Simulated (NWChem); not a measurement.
System: CH₇BO; SMILES of its parts CB.O

Here is an NWChem input.

```
start job
memory heap 200 mb stack 900 mb global 1100 mb
geometry units angstroms noautoz
  B      0.717618     0.156784     0.025070
  H      1.398260    -0.062083    -0.946771
  H      1.276526    -0.022123     1.086157
  C     -0.309342     1.373997    -0.052296
  H     -1.016617     1.423272     0.790298
  H     -0.893487     1.396503    -0.981695
  H      0.262350     2.312771    -0.017281
  O     -0.324719    -1.287227    -0.036937
  H     -0.876961    -1.263568     0.764194
  H      0.274276    -2.046230     0.070333
end
basis spherical
  * library def2-svp
end
dft
  xc mn15
  iterations 150
  mulliken
end
task dft energy
```

Excerpt of the output:

```
             Northwest Computational Chemistry Package (NWChem) 7.3.0
             --------------------------------------------------------

 C1  symmetry detected

                             Geometry "geometry" -> ""
                             -------------------------

 Output coordinates in angstroms (scale by  1.889725989 to convert to a.u.)

  No.       Tag          Charge          X              Y              Z
 ---- ---------------- ---------- -------------- -------------- --------------
    1 B                    5.0000     0.73133893     0.15522491     0.01156724
    2 H                    1.0000     1.40830598    -0.02485815    -0.97074479
    3 H                    1.0000     1.30338965    -0.03588348     1.06348313
    4 C                    6.0000    -0.32371201     1.35001202    -0.02832155
    5 H                    1.0000    -1.02456634     1.36304582     0.82095104
    6 H                    1.0000    -0.91628406     1.38110465    -0.95212132
    7 H                    1.0000     0.22673346     2.30058038     0.02444199
    8 O                    8.0000    -0.27833938    -1.31047938    -0.07640826
    9 H                    1.0000    -0.82398420    -1.31850314     0.72953789
   10 H                    1.0000     0.33869794    -2.05784772     0.00781125

 Effective nuclear repulsion energy (a.u.)      75.7038918176

                                 NWChem DFT Module
                                 -----------------

 Summary of "ao basis" -> "ao basis" (spherical)
 ------------------------------------------------------------------------------
       Tag                 Description            Shells   Functions and Types
 ---------------- ------------------------------  ------  ---------------------
 B                          def2-svp                 6       14   3s2p1d
 H                          def2-svp                 3        5   2s1p
 C                          def2-svp                 6       14   3s2p1d
 O                          def2-svp                 6       14   3s2p1d

            General Information
            -------------------
          SCF calculation type: DFT
          Wavefunction type:  closed shell.
          No. of atoms     :    10
          No. of electrons :    26
           Alpha electrons :    13
            Beta electrons :    13
          Charge           :     0
          Spin multiplicity:     1
          Use of symmetry is: off; symmetry adaption is: off
          Maximum number of iterations: 150
          AO basis - number of functions:    77
                     number of shells:    39
          Convergence on energy requested:  1.00D-06
          Convergence on density requested:  1.00D-05
          Convergence on gradient requested:  5.00D-04

              XC Information
              --------------
                         MN15 Method XC Functional
                     Hartree-Fock (Exact) Exchange  0.440
                          MN15 Exchange Functional  1.000
                        MN15 Correlation Potential  1.000

             Grid Information
             ----------------
          Grid used for XC integration:  medium
          Radial quadrature: Mura-Knowles
          Angular quadrature: Lebedev.
          Tag              B.-S. Rad. Rad. Pts. Rad. Cut. Ang. Pts.
          ---              ---------- --------- --------- ---------
          B                   0.85       49           8.0       434
          H                   0.35       45          11.0       434
          C                   0.70       49          10.0       434
          O                   0.60       49          10.0       434
          Grid pruning is: on
          Number of quadrature shells:   462
          Spatial weights used:  Erf1

      Superposition of Atomic Density Guess
      -------------------------------------

 Sum of atomic energies:        -140.31491212

      Non-variational initial energy
      ------------------------------

 Total energy =    -141.812650
 1-e energy   =    -338.468958
 2-e energy   =     120.952416
 HOMO         =      -0.364494
 LUMO         =       0.051175

     ---------------------------------------------
      Total Density - Mulliken Population Analysis
     ---------------------------------------------

    Atom       Charge   Shell Charges
 -----------   ------   -------------------------------------------------------
    1 B    5     4.99   1.99  0.89  0.21  1.37  0.46  0.07
    2 H    1     1.09   0.74  0.33  0.01
    3 H    1     1.08   0.74  0.33  0.01
    4 C    6     6.50   1.99  0.97  0.24  2.15  1.14  0.02
    5 H    1     0.88   0.66  0.19  0.03
    6 H    1     0.88   0.66  0.19  0.03
    7 H    1     0.87   0.66  0.19  0.03
    8 O    8     8.39   1.99  1.08  0.58  2.94  1.79  0.00
    9 H    1     0.65   0.52  0.08  0.06
   10 H    1     0.65   0.52  0.07  0.06

   convergence    iter        energy       DeltaE   RMS-Dens  Diis-err
 ---------------- ----- ----------------- --------- --------- ---------
 d= 0,ls=0.0,diis     1   -142.0343271747 -2.18D+02  9.01D-03  4.81D-01
 d= 0,ls=0.0,diis     2   -142.0735243980 -3.92D-02  3.33D-03  8.31D-02
 d= 0,ls=0.0,diis     3   -142.0800310633 -6.51D-03  1.26D-03  2.64D-02
 d= 0,ls=0.0,diis     4   -142.0828092480 -2.78D-03  2.43D-04  9.79D-04
 d= 0,ls=0.0,diis     5   -142.0828916029 -8.24D-05  8.24D-05  9.96D-05
  Resetting Diis
 d= 0,ls=0.0,diis     6   -142.0829031394 -1.15D-05  2.29D-05  3.16D-06
 d= 0,ls=0.0,diis     7   -142.0829035338 -3.94D-07  7.34D-06  1.75D-07

         Total DFT energy =     -142.082903533842
      One electron energy =     -341.776326599913
           Coulomb energy =      144.440426354256
    Exchange-Corr. energy =      -20.450895105826
 Nuclear repulsion energy =       75.703891817640

 Numeric. integr. density =       25.999986250833

                       DFT Final Molecular Orbital Analysis
                       ------------------------------------

 Vector   11  Occ=2.000000D+00  E=-3.835355D-01
              MO Center= -1.8D-02,  1.1D+00, -4.6D-03, r^2= 2.5D+00
   Bfn.  Coefficient  Atom+Function         Bfn.  Coefficient  Atom+Function
  ----- ------------  ---------------      ----- ------------  ---------------
    49      0.349048   7 H  s                29      0.325334   4 C  py
    58      0.206996   8 O  py               28      0.201669   4 C  px
    50      0.163863   7 H  s                 2     -0.153253   1 B  s
    32      0.152752   4 C  py               57      0.139162   8 O  px
    61      0.135436   8 O  py               39     -0.118685   5 H  s

 Vector   12  Occ=2.000000D+00  E=-3.245964D-01
              MO Center=  3.4D-01,  6.3D-01, -5.5D-02, r^2= 2.1D+00
   Bfn.  Coefficient  Atom+Function         Bfn.  Coefficient  Atom+Function
  ----- ------------  ---------------      ----- ------------  ---------------
     4      0.316503   1 B  px               29     -0.298744   4 C  py
    28      0.270775   4 C  px                5     -0.235868   1 B  py
    15     -0.206317   2 H  s                32     -0.139996   4 C  py
    20     -0.136393   3 H  s                39     -0.123627   5 H  s
     7     -0.110907   1 B  px               31      0.110792   4 C  px

 Vector   13  Occ=2.000000D+00  E=-3.073209D-01
              MO Center=  8.2D-01,  1.9D-01,  7.2D-02, r^2= 2.4D+00
   Bfn.  Coefficient  Atom+Function         Bfn.  Coefficient  Atom+Function
  ----- ------------  ---------------      ----- ------------  ---------------
     6      0.357533   1 B  pz               20     -0.326047   3 H  s
    15      0.290137   2 H  s                21     -0.219920   3 H  s
    16      0.195192   2 H  s                30      0.163354   4 C  pz
    44     -0.159662   6 H  s                39      0.137443   5 H  s
    59      0.112007   8 O  pz               45     -0.105426   6 H  s

 Vector   14  Occ=0.000000D+00  E= 4.825263D-02
              MO Center= -1.3D-01, -1.4D+00,  4.5D-01, r^2= 3.5D+00
   Bfn.  Coefficient  Atom+Function         Bfn.  Coefficient  Atom+Function
  ----- ------------  ---------------      ----- ------------  ---------------
    56      0.880075   8 O  s                69     -0.729413   9 H  s
    74     -0.692428  10 H  s                 3      0.454373   1 B  s
    55      0.231932   8 O  s                21     -0.215186   3 H  s
    62      0.210554   8 O  pz               50     -0.208053   7 H  s
    59      0.174962   8 O  pz                8      0.169871   1 B  py

 Vector   15  Occ=0.000000D+00  E= 1.144168D-01
              MO Center= -2.9D-01, -4.4D-01,  4.4D-01, r^2= 5.5D+00
   Bfn.  Coefficient  Atom+Function         Bfn.  Coefficient  Atom+Function
  ----- ------------  ---------------      ----- ------------  ---------------
    27      1.645570   4 C  s                69     -0.867811   9 H  s
    40     -0.853093   5 H  s                74      0.708009  10 H  s
     8     -0.513579   1 B  py               45     -0.450721   6 H  s
     3     -0.379864   1 B  s                60     -0.369054   8 O  px
    57     -0.268100   8 O  px               50     -0.221697   7 H  s

 Vector   16  Occ=0.000000D+00  E= 1.403981D-01
              MO Center=  4.9D-01, -4.8D-01,  3.5D-02, r^2= 5.0D+00
   Bfn.  Coefficient  Atom+Function         Bfn.  Coefficient  Atom+Function
  ----- ------------  ---------------      ----- ------------  ---------------
    74     -1.049309  10 H  s                27      0.979734   4 C  s
     8     -0.699085   1 B  py               45     -0.480465   6 H  s
     7     -0.442245   1 B  px               61     -0.438853   8 O  py
    40     -0.392816   5 H  s                69      0.348014   9 H  s
     5      0.318176   1 B  py               58     -0.306907   8 O  py

     ---------------------------------------------
      Total Density - Mulliken Population Analysis
     ---------------------------------------------

    Atom       Charge   Shell Charges
 -----------   ------   -------------------------------------------------------
    1 B    5     5.06   1.98  0.73  0.23  1.54  0.52  0.06
    2 H    1     1.09   0.77  0.31  0.01
    3 H    1     1.09   0.77  0.31  0.01
    4 C    6     6.07   1.98  0.87  0.17  2.15  0.88  0.02
    5 H    1     1.02   0.75  0.24  0.02
    6 H    1     0.99   0.74  0.22  0.02
    7 H    1     0.98   0.74  0.22  0.02
    8 O    8     8.13   1.99  1.06  0.59  2.93  1.55  0.01
    9 H    1     0.79   0.66  0.06  0.07
   10 H    1     0.78   0.66  0.05  0.07

     -------------------------------------------
      Total Density - Lowdin Population Analysis
     -------------------------------------------

    Atom       Charge   Shell Charges
 -----------   ------   -------------------------------------------------------
    1 B    5     5.18   1.96  0.51  0.28  1.45  0.80  0.18
    2 H    1     1.06   0.67  0.37  0.03
    3 H    1     1.07   0.67  0.38  0.03
    4 C    6     6.15   1.96  0.56  0.32  1.91  1.34  0.05
    5 H    1     0.99   0.64  0.28  0.06
    6 H    1     0.98   0.64  0.27  0.06
    7 H    1     0.96   0.63  0.27  0.07
    8 O    8     7.88   1.97  0.83  0.55  2.72  1.80  0.02
    9 H    1     0.87   0.55  0.16  0.17
   10 H    1     0.87   0.54  0.16  0.17

     Multipole analysis of the density
     ---------------------------------

     L   x y z        total         alpha         beta         nuclear
     -   - - -        -----         -----         ----         -------
     0   0 0 0     -0.000000    -13.000000    -13.000000     26.000000

     1   1 0 0     -0.654678     -0.327339     -0.327339     -0.000000
     1   0 1 0     -1.367949     -0.683974     -0.683974      0.000000
     1   0 0 1      0.509077      0.254539      0.254539     -0.000000

     2   2 0 0    -17.361835    -27.142141    -27.142141     36.922447
     2   1 1 0      0.199408      1.830160      1.830160     -3.460911
     2   1 0 1     -1.139641     -0.078491     -0.078491     -0.982660
     2   0 2 0    -11.210782    -76.718897    -76.718897    142.227013
     2   0 1 1     -1.591486      0.188326      0.188326     -1.968138
     2   0 0 2    -16.686625    -15.912021    -15.912021     15.137416
```

Level: MN15/def2-SVP. The geometry was optimised at B3LYP/6-31G* (spherical d).
